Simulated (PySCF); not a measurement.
**Computed properties of Al(F)(vinyl)2 (C4H6AlF), SMILES C=[CH][Al]([F])[CH]=C**

C4H6AlF, SMILES C=[CH][Al]([F])[CH]=C. Coordinates come from a B3LYP-D3(BJ)/def2-SVP optimisation. The structure was generated by enumeration; whether it is a known compound was not checked. One conformer was computed; it need not be the lowest. All values are computed for the isolated molecule unless a solvent is named; none is compared with measurement here.

**Structure.** The optimised structure has C2 symmetry. All 30 harmonic modes at B3LYP-D3(BJ)/def2-SVP (PySCF) are real, so it is a minimum. With heavy atoms numbered as in [Al:1]([F:2])([CH:3]=[CH2:4])[CH:8]=[CH2:9], the shortest bond between them is C3–C4 at 1.346 Å and the longest Al1–C8 at 1.938 Å.

**Vibrations.** The strongest infrared lines (harmonic, unscaled, degenerate partners summed) lie at 715 cm⁻¹ (152 km/mol, Al 49 %, C 36 %, H 15 %), 867 cm⁻¹ (132 km/mol, F 50 %, Al 47 %), 492 cm⁻¹ (96 km/mol, H 50 %, C 32 %, Al 16 %). The softest mode is at 79 cm⁻¹ and the zero-point energy is 54.2 kcal/mol.

**Electronic structure.** r2SCAN/def2-TZVP (PySCF) places the frontier levels at -6.98 and -2.12 eV, a gap of 4.86 eV, and gives a dipole moment of 2.18 D and a mean polarisability of 69.6 bohr³. PBE/def2-TZVP (PySCF) at the same geometry gives -6.71 and -2.31 eV, so its gap is 0.46 eV narrower. An orbital gap is neither the optical nor the fundamental gap.

**Excitations.** TDA-CAM-B3LYP/def2-SVPD (PySCF) has S1 at 5.36 eV (231 nm, f = 0.000, dark); the most intense of the 10 singlets computed lies at 6.65 eV (f = 0.14). T1 (TDA) is at 4.00 eV, 1.36 eV under S1. TDA-PBE/def2-SVPD (PySCF) puts S1 at 4.52 eV. No vertical singlet excitation falls in the visible range (under 3.1 eV).

**NMR.** GIAO shifts at KT2/pcSseg-1 (PySCF) (non-relativistic, atoms alike by connectivity averaged): ¹³C from 135.2 to 147.4 ppm against TMS; ¹H from 6.3 to 6.8 ppm against TMS; ¹⁹F at -164.3 ppm against CFCl3.
